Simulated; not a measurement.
Consider the hydrogenolysis of a C–O bond: `COC1[SiH2][SiH2]1` + H₂ → `C1[SiH2][SiH2]1` + CH₃OH.

Program: an electronic-structure code. Geometries: PBE0-D4/def2-TZVP. ΔE: electronic, gas phase. CCSD(T)/CBS adds triple-zeta CCSD(T) − MP2 to the extrapolated MP2 energy (def2 sets, frozen cores). This one scheme is used for every species. DFT in def2-TZVPP. One conformer a species, not always the lowest.

```csv
level,ΔE (eV)
ωB97X-V,-1.24
HF/def2-QZVPP,-1.52
```

Task: What does CCSD(T)/CBS give? (Best estimate.)

Result: The calculation gave: -1.27 eV. The listed levels differ from it by 0.03, -0.25 eV.

Largest T1 diagnostic among the species: 0.013.

From BLYP to BHLYP (50 % exact exchange), in def2-TZVPP and without D4, ΔE moves by −0.15 eV. At CCSD(T), def2-SVP lies +0.10 eV from the extrapolated value and def2-TZVPP +0.01 eV. The D4 term adds +0.12 eV with B3LYP and +0.07 eV with PBE0; it sums over pairs of atoms, weighted by their polarisabilities, and B3LYP, whose exchange is more repulsive, gets the larger term.

B3LYP here is the variant with VWN-RPA as its local correlation; programs differ in this.

CCSD(T)/CBS has its own doubt, a few kJ/mol and more with outer-core shells, so smaller differences from it don't rank the levels.

Wall-clock times of runs on species here (2 to 13 atoms): CCSD(T)/def2-SVP single point (4 runs), 0.1 to 4.7 s each; PBE0-D4/def2-TZVP vibrational analysis (4 runs), 0.15 s to 3 min each. They ran on 2 to 4 threads of AMD EPYC 7B13 or Intel Xeon 6975P-C (where recorded). Some hosts were shared, and the program was a development build.
